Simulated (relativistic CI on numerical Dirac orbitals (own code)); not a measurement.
## Ts LXVI: q coefficients and field-shift factors

Method of calculation: Dirac-Coulomb-Breit CI, separate exchange-only KLI orbitals for each configuration, derivatives by finite differences, unscaled Slater integrals, QED left out (own radial code, finite nucleus).

Configuration list (outside the closed core [Kr] 4d10): 4f⁶, 4f⁵5s, 4f⁴5s². Levels of other configurations are missing.

With x = (α/α₀)² − 1 an excitation energy changes as ω = ω₀ + qx; K = 2q/ω₀ is the relative enhancement. Terms are leading LS components, so labels can repeat. The field-shift factor is F = δν/δ⟨r²⟩ for the transition from the lowest level.

Lowest level 4f⁶ ³P0.

| Level | ω₀ (cm⁻¹) | q (cm⁻¹) | K | F (GHz/fm²) |
| --- | --- | --- | --- | --- |
| 4f⁶ ⁵D1 | 384957 | 400600 | 2.08 | 222 |
| 4f⁶ ³K6 | 470124 | 385500 | 1.64 | 227 |
| 4f⁶ ⁵D2 | 482920 | 408400 | 1.69 | 236 |
| 4f⁶ ³F3 | 516266 | 405000 | 1.57 | 239 |
| 4f⁶ ³G4 | 543361 | 406100 | 1.49 | 243 |
| 4f⁶ ³H5 | 546205 | 402500 | 1.47 | 241 |
| 4f⁶ ⁷F0 | 802361 | 800100 | 1.99 | 446 |
| 4f⁶ ⁵D2 | 808074 | 785500 | 1.94 | 440 |
| 4f⁶ ⁵G6 | 847110 | 788900 | 1.86 | 448 |
| 4f⁶ ⁷F3 | 860219 | 801700 | 1.86 | 454 |
| 4f⁶ ³K7 | 877566 | 780500 | 1.78 | 449 |
| 4f⁶ ⁷F1 | 887842 | 806400 | 1.82 | 459 |
| 4f⁶ ⁷F4 | 888210 | 801800 | 1.81 | 457 |

At this charge energies of transitions that change n are usually good to better than 1 %, and those within a shell (Δn = 0) to a few per cent.
